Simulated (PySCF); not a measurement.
C₃H₇N₃Si.
Geometry (GFN2-xTB, Å), atoms numbered from 1 in this order:
```
atom  x, y, z in Å
C1    -1.0444   -1.2279    0.3702
N2    -0.7489    0.1406    0.0637
C3    -1.6158    1.1847    0.0029
N4    -0.9843    2.2868   -0.2725
N5     0.3140    1.9874   -0.3954
C6     0.4727    0.7039   -0.1947
Si7    2.1238   -0.1748   -0.2655
H8    -0.9263   -1.4167    1.4406
H9    -2.0725   -1.4502    0.0844
H10   -0.3673   -1.8819   -0.1784
H11   -2.6715    1.0954    0.1588
H12    3.1640    0.8123   -0.4965
H13    2.0567   -1.1694   -1.3450
H14    2.2992   -0.8909    1.0052
```

NICS is the negative of the GIAO shielding at a point without a nucleus: at the ring centre (0) and 1 Å above and below it (1); zz is the component along the ring normal. Level: GIAO PBE0/pcSseg-1 (PySCF, non-relativistic, gas phase) on the GFN2-xTB geometry, one conformer.

Ring bond lengths (Å), with Mayer bond orders in brackets: N2–C3 1.358 (1.17), C3–N4 1.300 (1.61), N4–N5 1.338 (1.25), N5–C6 1.309 (1.56), C6–N2 1.370 (1.09).

What do the NICS probes read (ppm)?

| ring | type | NICS(0) | NICS(1), two faces | NICS(1)zz, two faces | rms pucker (Å) | centre to ring atoms, mean (Å) |
| --- | --- | --- | --- | --- | --- | --- |
| N2–C3–N4–N5–C6 | 5-membered ring with 3 N; formal bonds all aromatic | -11.7 | -11.8 / -12.0 | -31.6 / -31.9 | 0.00 | 1.14 |

What do they say, and how far can they be read as aromaticity?

- N2–C3–N4–N5–C6: mean NICS(1)zz -31.8 ppm, shielded. For a flat ring without four-coordinate atoms the NICS criterion counts such a value as aromatic.

What does the geometric index give? HOMA = 1 − mean of α(R − Ropt)² over the ring bonds, with Krygowski's 1993 parameters (CN: Ropt 1.334 Å, α 93.52 Å⁻²; NN: Ropt 1.309 Å, α 130.33 Å⁻²).

- N2–C3–N4–N5–C6: HOMA 0.91; the largest term is that of C6–N2, α(R − Ropt)² = 0.12. The geometric and the magnetic index point the same way.

At the first NICS(1) probe listed for ring N2–C3–N4–N5–C6, 1 Å off the ring, what do the in-plane components average?

The isotropic value is a third of the trace: (3 × -11.8 − (-31.6))/2 = -1.9 ppm.

Give the inner angles of the rings and the Hirshfeld charges of the ring atoms.

- N2–C3–N4–N5–C6: N2 104.2° (-0.009 e), C3 110.6° (+0.034 e), N4 107.5° (-0.166 e), N5 108.8° (-0.159 e), C6 108.9° (-0.024 e); sum 540.0° against 540° for a flat convex ring.

What are the shieldings of the ring atoms and their hydrogens in the same run (means over atoms taken as equivalent)?

```
atoms                          environment  σ isotropic (ppm)
   N2                pyrrole-type nitrogen               69.1
   C3  aromatic CH next to a ring nitrogen               37.9
   N4               pyridine-type nitrogen             -107.0
   N5               pyridine-type nitrogen             -128.9
   C6          substituted aromatic carbon               36.5
  H11                    aromatic hydrogen              23.73
```

The run took 15 s on Arm Neoverse V2, one thread (shared host), and the process peaked at 0.73 GiB of memory. This is the whole shielding run at PBE0/pcSseg-1, SCF included.
